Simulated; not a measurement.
The same ligand exchange along the group F, Cl, Br.

Program: an electronic-structure code. Geometries: PBE0-D4/def2-TZVP. ΔE: electronic, gas phase. CCSD(T)/CBS adds triple-zeta CCSD(T) − MP2 to the extrapolated MP2 energy (def2 sets, frozen cores). This one scheme is used for every species. Functionals use def2-TZVPP. For Br, Mg outer-core shells are correlated without core-valence functions, which leaves a few kJ/mol of doubt a bond. Scalar relativity is left out up to krypton. One conformer a species, not always the lowest.

```csv
reaction,CCSD(T)/CBS(def2) (eV)
`[OH][Mg][F]` + CH₃SH → `C[S][Mg][OH]` + H–F,0.64
`[OH][Mg][Cl]` + CH₃SH → `C[S][Mg][OH]` + HCl,?
`[OH][Mg][Br]` + CH₃SH → `C[S][Mg][OH]` + HBr,0.99
```

Q: Fill in the missing values. (Estimate.)

A: The calculation gave: `[OH][Mg][Cl]` + CH₃SH → `C[S][Mg][OH]` + HCl: +0.89 eV.

Largest T1 diagnostic: 0.011, for `[OH][Mg][F]`.

Wall-clock times of runs on species here: PBE0-D4/def2-TZVP vibrational analysis (8 runs), 1.2 to 98 s each. They ran on 2 to 4 threads of various AMD EPYC, Arm Neoverse and Intel Xeon processors (where recorded). Some shared hosts; development build.
